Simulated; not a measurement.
Reactions of C$_{2}$H$_{10}$BNSi, SMILES `CB(N)C[SiH3]`.

Computed with an electronic-structure code on PBE0-D4/def2-TZVP structures; ΔE is electronic, products minus reactants. CCSD(T)/CBS adds triple-zeta CCSD(T) − MP2 to the extrapolated MP2 energy (def2 sets, frozen cores). This one scheme is used for every species, atoms too. DFT in def2-TZVPP. No spin–orbit coupling; open shells (•) take unrestricted orbitals. Spin–orbit coupling would lower the free atoms: a little for B, C, Si. For As, Br, Ga outer-core shells are correlated without core-valence functions, so the limit isn't a true one: a few kJ/mol of doubt a bond, and 10 to 20 or more in all where bonds break to atoms. Scalar relativity is left out up to krypton. One conformer a species, not always the lowest.

```json
{"reaction": "`CB(N)C[SiH3]` + `[OH][Ga]([Cl])[Cl]` → `[SiH3][O][Ga]([Cl])[Cl]` + `CB(C)N`", "PBE-D4 (kJ/mol)": "-74", "B2PLYP (kJ/mol)": "-96"}
{"reaction": "`CB(N)C[SiH3]` + `[OH][Al]([OH])[O][SiH3]` → `[OH][Al]([O][SiH3])[O][SiH3]` + `CB(C)N`", "PBE-D4 (kJ/mol)": "-85", "B2PLYP (kJ/mol)": "-107"}
{"reaction": "`CB(N)C[SiH3]` + `[AsH3]` → `[SiH3][AsH2]` + `CB(C)N`", "PBE-D4 (kJ/mol)": "-27", "B2PLYP (kJ/mol)": "-25"}
{"reaction": "`CB(N)C[SiH3]` + SiH₄ → `NB([SiH3])C[SiH3]` + CH₄", "PBE-D4 (kJ/mol)": "3", "B2PLYP (kJ/mol)": "15"}
{"reaction": "`CB(N)C[SiH3]` + BH₃ → `BB(C)C[SiH3]` + NH₃", "PBE-D4 (kJ/mol)": "124", "B2PLYP (kJ/mol)": "141"}
{"reaction": "`CB(N)C[SiH3]` + HBr → `CB(N)Br` + `C[SiH3]`", "PBE-D4 (kJ/mol)": "-75", "B2PLYP (kJ/mol)": "-82"}
{"reaction": "`CB(N)C[SiH3]` → B• + 2 C• + 10 H• + N• + Si•", "PBE-D4 (kJ/mol)": "5604", "B2PLYP (kJ/mol)": "5494"}
{"reaction": "`CB(N)C[SiH3]` + H₂S → `CB(S)C[SiH3]` + NH₃", "PBE-D4 (kJ/mol)": "33", "B2PLYP (kJ/mol)": "41"}
{"reaction": "`CB(N)C[SiH3]` + `CO[SiH2]Cl` → `CB(N)Cl` + `CO[SiH2]C[SiH3]`", "PBE-D4 (kJ/mol)": "16", "B2PLYP (kJ/mol)": "17"}
{"reaction": "`CB(N)C[SiH3]` → `BN([SiH3])CC`", "PBE-D4 (kJ/mol)": "94", "B2PLYP (kJ/mol)": "82"}
```

(1) Give the CCSD(T)/CBS values in the same order. (Best estimate.)

Largest T1 diagnostic: 0.014, for B•.

## Answers

(1) The program gave: -90, -100, -23, 13, 137, -78, 5534, 36, 18, 82 kJ/mol.

Wall times of runs on species here (2 to 15 atoms): PBE-D4/def2-TZVPP single point (23 runs), 0.2 to 6 s each on 2 to 8 threads, plus one NVIDIA H100 GPU for one of the runs; PBE0-D4/def2-TZVPP single point (23 runs), 0.25 to 7 s each on 2 to 8 threads, plus one NVIDIA H100 GPU for one of the runs; CCSD(T)/def2-TZVPP single point (23 runs), 0.3 s to 24 min each on 2 to 8 threads, plus one NVIDIA H100 GPU for 3 of the runs; PBE0-D4/def2-TZVP vibrational analysis (18 runs), 1.7 s to 7.2 min each on 2 to 8 threads. They ran on various AMD EPYC, Arm Neoverse and Intel Xeon processors (where recorded). Some hosts and some GPUs were shared, and the program was a development build.
